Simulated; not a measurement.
Values are calculated unless marked as measured or tabulated.
All-electron atom: Md75+ in [Ar] 3d8. Level of theory: non-relativistic Kohn-Sham, LB94 model potential, spin-polarised, spherical densities, point nucleus; open shells are filled with parallel spins first (spin-orbit coupling, left out, can overturn this in heavy ions); relativity is left out, which matters for an element this heavy (a radial shooting solver on a logarithmic mesh with Libxc functionals).

Unscreened Slater integrals over Kohn-Sham orbitals (cm^-1). They are taken over the spin-up orbitals.

| integral | value |
|---|---|
| F0(3d,3d) | 1643200 |
| F2(3d,3d) | 853650 |
| F4(3d,3d) | 553210 |
| F0(3d,3p) | 1490900 |
| F2(3d,3p) | 709610 |
| G1(3d,3p) | 722400 |
| G3(3d,3p) | 492440 |
| F0(3d,3s) | 1434900 |
| G2(3d,3s) | 504810 |
| F0(3p,3p) | 1402600 |
| F2(3p,3p) | 707000 |
| F0(3p,3s) | 1356700 |
| G1(3p,3s) | 860850 |
| F0(3s,3s) | 1319800 |

Derived for the open shells (J is the average intra-shell exchange parameter used in DFT+U). 3d: Racah B = F2/49 - 5 F4/441 = 11150 cm^-1, C = 35 F4/441 = 43910 cm^-1, C/B = 3.94, F4/F2 = 0.648, J = (F2 + F4)/14 = 100500 cm^-1.

Run time: the run behind this took 0.11 s of wall time on one thread (processor not recorded).
